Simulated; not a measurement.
C₁₀H₁₀CoI₂N₂⁺, that is CoI2(py)2 with one electron fewer. The state is a triplet with charge 1. Geometry r2SCAN-D4/def2-SVP, that of the neutral doublet; atoms count from 1.

```csv
atom,x (Å),y (Å),z (Å)
Co1,0.9351,-1.1496,-1.1362
I2,0.2938,-0.9374,-3.5862
I3,2.6200,-2.6125,0.0720
N4,-0.8276,-1.4637,-0.2459
C5,-1.7967,-0.5434,-0.4226
C6,-3.0710,-0.6875,0.1184
C7,-3.3606,-1.8298,0.8698
C8,-2.3565,-2.7834,1.0491
C9,-1.1042,-2.5652,0.4784
H10,-1.5291,0.3233,-1.0360
H11,-3.8224,0.0865,-0.0550
H12,-4.3539,-1.9755,1.3037
H13,-2.5327,-3.6945,1.6259
H14,-0.2807,-3.2772,0.5965
N15,1.4321,0.6924,-0.5266
C16,1.4395,0.9410,0.7980
C17,1.8590,2.1584,1.3262
C18,2.2922,3.1595,0.4526
C19,2.2871,2.8986,-0.9193
C20,1.8503,1.6549,-1.3707
H21,1.1113,0.1189,1.4424
H22,1.8475,2.3116,2.4079
H23,2.6330,4.1253,0.8364
H24,2.6178,3.6477,-1.6428
H25,1.8165,1.4015,-2.4358
```

In the def2 sets I takes a core potential; there is no spin–orbit coupling. Single mean-field runs in def2-TZVP are fitted with def2-universal-jkfit. The charge 1 triplet is spin-contaminated (final ⟨S²⟩ up to 2.84, 2.00 for a pure state).

(1) Estimate the Mulliken populations from the PBE0/def2-TZVP orbitals of the program.

(2) Where does the spin sit?

(3) And the Mayer bond orders between bonded heavy atoms (over 0.3)?

Results:

(1) 
```tsv
atom	charge (e)	spin (α − β)	d electrons
Co1	0.21	2.62	7.45
I2	-0.05	-0.35	–
I3	-0.05	-0.34	–
N4	-0.05	0.02	–
C5	-0.03	0.00	–
C6	-0.10	0.00	–
C7	-0.10	0.01	–
C8	-0.10	0.00	–
C9	-0.05	0.01	–
H10	0.17	0.00	–
H11	0.18	0.00	–
H12	0.18	0.00	–
H13	0.18	0.00	–
H14	0.17	0.00	–
N15	-0.06	0.02	–
C16	-0.03	0.00	–
C17	-0.10	0.00	–
C18	-0.10	0.01	–
C19	-0.10	0.00	–
C20	-0.05	0.01	–
H21	0.17	0.00	–
H22	0.18	0.00	–
H23	0.18	0.00	–
H24	0.18	0.00	–
H25	0.17	0.00	–
```
Mulliken values and Mayer orders depend strongly on the basis.

(2) Summed by element: Co 2.62, I -0.69, N 0.03, C 0.02, H 0.02, of 2 unpaired in all. Largest on single atoms: Co1 2.62, I2 -0.35, I3 -0.34.

(3) Co1–I2 0.94 (2.54 Å); Co1–I3 0.95 (2.54 Å); Co1–N4 0.58 (2.00 Å); Co1–N15 0.58 (2.00 Å); N4–C5 1.31 (1.35 Å); N4–C9 1.39 (1.35 Å); C5–C6 1.48 (1.39 Å); C6–C7 1.43 (1.40 Å); C7–C8 1.44 (1.40 Å); C8–C9 1.46 (1.39 Å); N15–C16 1.31 (1.35 Å); N15–C20 1.39 (1.35 Å); C16–C17 1.48 (1.39 Å); C17–C18 1.43 (1.40 Å); C18–C19 1.44 (1.40 Å); C19–C20 1.46 (1.39 Å). Values over 0.3 also appear between atoms too far apart for a bond (I2–I3 0.36 at 4.65 Å); they arise where an orbital or an unpaired electron spreads over both atoms.
